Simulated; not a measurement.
Molecular dynamics of C₂H₉BS

input.yaml

```yaml
crystal:
  periodic: [false, false, false]
  atoms:
    - { symbol: B, position_ang: [-0.033124, 0.268568, 0.05761] }
    - { symbol: H, position_ang: [-0.101107, -0.345839, 1.199257] }
    - { symbol: C, position_ang: [1.396032, 0.009148, -0.580834] }
    - { symbol: H, position_ang: [1.47859, -1.036095, -0.908648] }
    - { symbol: H, position_ang: [1.543554, 0.638666, -1.467351] }
    - { symbol: H, position_ang: [2.233012, 0.198982, 0.102113] }
    - { symbol: C, position_ang: [-1.406688, 0.04857, -0.709507] }
    - { symbol: H, position_ang: [-1.515389, -1.006039, -0.994928] }
    - { symbol: H, position_ang: [-2.295224, 0.317861, -0.125596] }
    - { symbol: H, position_ang: [-1.430236, 0.640495, -1.632658] }
    - { symbol: S, position_ang: [-0.128836, 2.242529, 0.863608] }
    - { symbol: H, position_ang: [1.184579, 2.376853, 1.14946] }
    - { symbol: H, position_ang: [-0.134963, 0.711403, 1.409073] }
basis:
  gaussian: { orbitals: "6-31G*" }
hamiltonian:
  xc: b3lyp
  dispersion: d4
md:
  timestep: 0.5
  n_steps: 109
  ensemble: nve
  temperature: 300.0
  initial_velocities: maxwell_boltzmann
  seed: 11717
```

Run as:

```bash
$ dft run input.yaml --threads 2 --pin off --max-ram 3072MiB --backend cpu --events-out ev --progress --plain --runs-dir out
```

It starts at the highest image of a converged band, a first-order saddle point between two minima.

Output, in part (step lines, the closing report, with atoms numbered from 0):

```
md step     0: t =     0.00 fs  T =   300.0 K  F+E_penalty+E_count = -13732.27434352 eV  E_kin = 0.426558 eV  conserved = -13731.84778553 eV  (26 SCF iters)
[... lines left out ...]
Total energy: -13732.65454616 eV, -504.6657462438 hartree
Atom 0 at    -0.072680    -0.347664    -0.004946 Å, force     0.121408     0.343983    -0.139812 eV/Å
Atom 1 at    -0.148297    -0.997139     1.006130 Å, force     0.134856     0.040531    -0.076466 eV/Å
Atom 2 at     1.345734     0.052100    -0.663451 Å, force    -0.411847    -0.012992     0.262368 eV/Å
Atom 3 at     1.740290    -0.709765    -1.344491 Å, force    -0.148525    -0.401802     0.011367 eV/Å
Atom 4 at     1.209957     0.925423    -1.308343 Å, force     0.101625     0.208286     0.019803 eV/Å
Atom 5 at     2.166632     0.245659     0.042228 Å, force    -0.167574    -0.019622     0.055988 eV/Å
Atom 6 at    -1.400214     0.002461    -0.811183 Å, force     1.569804     0.368747     0.249889 eV/Å
Atom 7 at    -1.651877    -0.982056    -1.176987 Å, force    -0.670641    -0.531111    -0.545946 eV/Å
Atom 8 at    -2.240518     0.451333    -0.288241 Å, force    -0.160328    -0.217000     0.253074 eV/Å
Atom 9 at    -1.099831     0.659299    -1.633618 Å, force    -0.429921    -0.093412    -0.259444 eV/Å
Atom 10 at    -0.086492     2.346780     0.981365 Å, force     0.480326     0.341142    -0.030422 eV/Å
Atom 11 at     1.201671     2.814213     0.946874 Å, force    -0.598009    -0.041818     0.129661 eV/Å
Atom 12 at    -0.615588     3.419770     1.608664 Å, force     0.178826     0.015069     0.069941 eV/Å
Dipole moment:     0.113047     0.316154     0.032560 e Å
```

The steps, from the saved trajectory:

```tsv
time (fs)	T (K)	potential energy less start (eV)	conserved less start (meV/atom)
0	300	0.000	0.00
1.5	260	0.057	0.04
3	188	0.160	0.10
4.5	147	0.218	0.09
6	131	0.241	0.07
7.5	121	0.255	0.10
9	145	0.222	0.10
10.5	199	0.144	0.04
12	223	0.109	0.03
13.5	208	0.132	0.08
15	199	0.144	0.09
16.5	215	0.121	0.08
18	246	0.077	0.09
19.5	306	-0.007	0.09
21	391	-0.128	0.05
22.5	454	-0.219	0.03
24	480	-0.256	0.06
25.5	495	-0.276	0.07
27	508	-0.295	0.06
28.5	514	-0.303	0.07
30	533	-0.330	0.10
31.5	583	-0.401	0.05
33	616	-0.449	0.02
34.5	604	-0.431	0.06
36	589	-0.410	0.08
37.5	590	-0.412	0.05
39	580	-0.397	0.06
40.5	564	-0.374	0.10
42	584	-0.402	0.08
43.5	617	-0.450	0.03
45	611	-0.442	0.05
46.5	584	-0.402	0.09
48	574	-0.389	0.07
49.5	569	-0.382	0.05
51	549	-0.353	0.08
52.5	543	-0.345	0.09
54	562	-0.372	0.06
```

All steps were run. The conserved energy stayed within 0.11 meV per atom of its start (net change 0.05 meV per atom), so the integration is sound. The kinetic energy rose, since the run started high on the potential surface and went downhill. It ends in pieces (C2H7B + H2S), so much of that is their flight and rotation, not heat. A run of 0.054 ps of so small a system gives no equilibrium averages. The orbitals stay closed-shell, which can raise the energy where a bond breaks towards radicals; this wasn't checked here.

Between its relaxed ends the band would form B1–S11, H2–H13 and break B1–H2, S11–H13. These pairs go: B1–S11 2.13 → 2.87 Å, H2–H13 1.08 → 4.48 Å, B1–H2 1.30 → 1.20 Å, S11–H13 1.63 → 1.35 Å. In the last frame they stand as before the step (other bonds may differ from the relaxed reactants and products). Also parted: B1–H13 1.43 → 4.13 Å. It ends as C2H7B + H2S. Pairs count as bonded within 1.25 times the sum of covalent radii (0.12 Å more for H–H).

Last frame:

```xyz
13
Properties=species:S:1:pos:R:3
B -0.073 -0.348 -0.005
H -0.148 -0.997 1.006
C 1.346 0.052 -0.663
H 1.740 -0.710 -1.345
H 1.210 0.925 -1.308
H 2.167 0.246 0.042
C -1.400 0.003 -0.811
H -1.652 -0.982 -1.177
H -2.240 0.451 -0.288
H -1.100 0.659 -1.634
S -0.086 2.347 0.981
H 1.202 2.814 0.947
H -0.616 3.420 1.609
```

The run took 12 min on 2 threads of AMD EPYC 7571 (shared host), peak memory 0.2 GiB.
